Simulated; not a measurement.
Reaction (substitution at a C–Se bond): `CC[Se]BF` + `OB(O)S` → `CCSB(O)O` + `FB[SeH]`

Program: an electronic-structure code. Geometries: PBE0-D4/def2-TZVP. ΔE: electronic, gas phase. CBS: MP2 limit from def2 TZ/QZ plus the TZ coupled-cluster correction, frozen cores. Functionals use def2-TZVPP. B3LYP here is the variant with VWN-RPA as its local correlation; programs differ in this. For Se outer-core shells are correlated without core-valence functions, which leaves a few kJ/mol of doubt a bond. Scalar relativity is left out up to krypton. One conformer a species, not always the lowest.

Is it downhill or uphill in electronic energy at CCSD(T)/CBS, and by how much? (Best estimate.)

The calculation gave: Uphill: ΔE = +0.03 eV.

What do these levels give: B3LYP-D4, ωB97X-V, B3LYP, MP2/def2-TZVPP, MP2/CBS(def2), CCSD/CBS(def2)? (Estimate.)

The calculation gave: B3LYP-D4 0.03, ωB97X-V 0.00, B3LYP 0.03, MP2/def2-TZVPP 0.06, MP2/CBS(def2) 0.04, CCSD/CBS(def2) 0.03 eV.

Largest T1 diagnostic among the species: 0.012.

In def2-TZVPP, CCSD(T) changes the Hartree–Fock value by +0.04 eV (the triples alone add +0.00 eV) and MP2 changes it by +0.05 eV.

Wall times of runs on species here: PBE0-D4/def2-TZVP vibrational analysis (2 runs), 41 to 88 s each. They ran on 2 threads (processor not recorded). Development build of the program.
